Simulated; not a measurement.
Born–Oppenheimer molecular dynamics of C₃H₅NSi (10 atoms, charge 0, multiplicity 1). It goes on from the last frame of an earlier run, with new velocities.

All numbers below come from an electronic-structure code, RHF/def2-SVP.

```json
{
  "ensemble": "NVE (Milne-controlled integrator)",
  "time step": "1 fs",
  "steps asked": "100",
  "starting velocities drawn for": "400 K",
  "seed": "978774"
}
```

First frame:

```xyz
10
Properties=species:S:1:pos:R:3
Si -0.580 -1.374 -0.718
C 0.087 0.245 0.214
C 1.397 0.616 -0.059
N 2.357 1.243 -0.076
C -0.417 1.162 1.088
H -0.893 -1.713 -2.201
H -1.582 -2.094 0.204
H 0.674 -1.814 -0.261
H 0.094 2.114 1.404
H -1.498 1.276 1.493
```

Task: What does the run give?

Result: The run went to its last step.

```yaml
steps_done: 100
time_covered: 100 fs
mean_temperature_over_the_second_half: 1222 K
spread_of_the_potential_energy_over_the_second_half: 28.2 meV per atom
mean_potential_energy_of_the_second_half_above_the_start: -85.3 meV per atom
```

The conserved energy stayed within 0.8 meV per atom of its start (net change -0.33 meV per atom), so the integration is sound. The system heated up, since it started high on the potential surface and ran downhill. A run of 0.1 ps of so small a system gives no equilibrium averages.

Task: What happens to the structure?

Result: The same pairs are bonded in the first frame and the last. Pairs count as bonded within 1.25 times the sum of covalent radii (0.12 Å more for H–H). The details hang on the random start.

Task: How do temperature and energy run in time?

Result: 
```tsv
time (fs)	T (K)	potential energy less start (eV)	conserved less start (meV/atom)
0.0	400	0.000	0.00
3.0	953	-0.576	-0.44
6.0	1397	-1.035	-0.34
9.0	1543	-1.184	-0.18
12.0	1704	-1.350	-0.14
15.0	1663	-1.310	-0.36
18.0	1386	-1.021	-0.12
21.0	967	-0.589	-0.31
24.0	1008	-0.633	-0.43
27.0	1346	-0.982	-0.29
30.0	1402	-1.039	-0.27
33.0	1489	-1.130	-0.32
36.0	1293	-0.929	-0.60
39.0	952	-0.573	-0.23
42.0	819	-0.435	-0.27
45.0	608	-0.221	-0.60
48.0	988	-0.611	-0.23
51.0	1177	-0.806	-0.25
54.0	1422	-1.060	-0.36
57.0	1627	-1.274	-0.58
60.0	1414	-1.052	-0.34
63.0	1376	-1.009	0.03
66.0	1015	-0.640	-0.41
69.0	1330	-0.965	-0.29
72.0	1414	-1.052	-0.40
75.0	1475	-1.117	-0.54
78.0	1521	-1.164	-0.44
81.0	1283	-0.915	-0.20
84.0	1182	-0.809	-0.08
87.0	641	-0.251	-0.19
90.0	614	-0.223	-0.12
93.0	955	-0.581	-0.64
96.0	1122	-0.755	-0.75
99.0	1213	-0.844	-0.29
```

The run took 2.7 min on 1 CPU thread of a shared host.
